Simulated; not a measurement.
Species: Lv LXXV. Configuration: [Kr] 4d6 (not the ground configuration). Method: Dirac Kohn-Sham, PBE, spin-unpolarised, spherical densities, point nucleus; open shells fill j = l - 1/2 first; computed with a radial shooting solver on a logarithmic mesh with Libxc functionals.

Unscreened Slater integrals over Kohn-Sham orbitals (cm^-1). Large and small components are both included.

integral,value
"F0(4d5/2,4d5/2)",862490
"F2(4d5/2,4d5/2)",434080
"F4(4d5/2,4d5/2)",295820
"F0(4d5/2,4d3/2)",878930
"F2(4d5/2,4d3/2)",439620
"G2(4d5/2,4d3/2)",431720
"G4(4d5/2,4d3/2)",294610
"F0(4d5/2,4p3/2)",852620
"F2(4d5/2,4p3/2)",428320
"G1(4d5/2,4p3/2)",521980
"G3(4d5/2,4p3/2)",336770
"F0(4d5/2,4p1/2)",921730
"G3(4d5/2,4p1/2)",341860
"F0(4d3/2,4d3/2)",896900
"F2(4d3/2,4d3/2)",447880
"F0(4d3/2,4p3/2)",868290
"F2(4d3/2,4p3/2)",431730
"G1(4d3/2,4p3/2)",508860
"G3(4d3/2,4p3/2)",330630
"F0(4d3/2,4p1/2)",943590
"G1(4d3/2,4p1/2)",581160
"F0(4p3/2,4p3/2)",846560
"F2(4p3/2,4p3/2)",431670
"F0(4p3/2,4p1/2)",911540
"G2(4p3/2,4p1/2)",378030
"F0(4p1/2,4p1/2)",1006100

Timing: the calculation behind this took 0.09 s on one thread (processor not recorded).
